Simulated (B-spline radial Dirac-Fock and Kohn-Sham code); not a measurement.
## What relativity does to the binding energies of U⁷⁴⁺

System: uranium as U⁷⁴⁺, [Ne] 3s2 3p6.

Both columns are ΔSCF binding energies of the configuration average from a radial B-spline solver: non-relativistic Hartree-Fock with a point nucleus, and Dirac-Fock with a finite nucleus and the Coulomb interaction alone, averaged over the two j levels with weights 2j+1.

| shell | Hartree-Fock (eV) | Dirac-Fock (eV) | shift (eV) | shift (%) |
| --- | --- | --- | --- | --- |
| 1s | 107360.2 | 122838.8 | +15478.61 | +14.42 |
| 2s | 23711.6 | 28163.0 | +4451.44 | +18.77 |
| 2p | 23173.6 | 24810.9 | +1637.32 | +7.07 |
| 3s | 9704.6 | 11068.5 | +1363.91 | +14.05 |
| 3p | 9471.1 | 10073.0 | +601.89 | +6.36 |

Relativity binds 1s, 2s, 2p, 3s, 3p more strongly, among those listed most of all 2s in relative terms.

Values without a named source are computed, but for edge energies of neutral atoms, which are taken from tables.
